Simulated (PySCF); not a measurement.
## Rn(84+): ionisation energy

Rn(84+) 1s2 (1S) → Rn(85+) 1s1 (2S), as a difference of total energies. Calculation: PySCF 2.14, in an uncontracted even-tempered set (16 s from 290 bohr⁻², ratio 2.2; 7 p from 440 bohr⁻², ratio 2.4; 4 d from 1300 bohr⁻², ratio 2.4; 3 f from 2000 bohr⁻², ratio 2.4; 3 g from 3000 bohr⁻², ratio 2.4); scalar relativity by spin-free X2C-1e. Correlated levels: nothing frozen; virtual orbitals above 40 to 60 times the deepest correlated orbital energy dropped. The calculations carry no spin-orbit coupling.

```
                 method  ionisation energy (eV)
                    UHF                111171.5
    MP2 (all electrons)                111173.9
SCS-MP2 (all electrons)                111174.3
   CCSD (all electrons)                111173.9
```

Q: How much does correlation contribute at MP2 (all electrons)?

A: 111173.9 − (111171.5) = 2.4 eV, measured against UHF.

For this ion Breit and QED terms and the two-electron picture change, all absent here, outweigh the differences among the correlated methods.

With two correlated electrons CCSD is exact in that space.

For comparison: 110846.3 ± 0.5 eV (theoretical estimate listed by NIST; NIST Atomic Spectra Database, ionization energies).
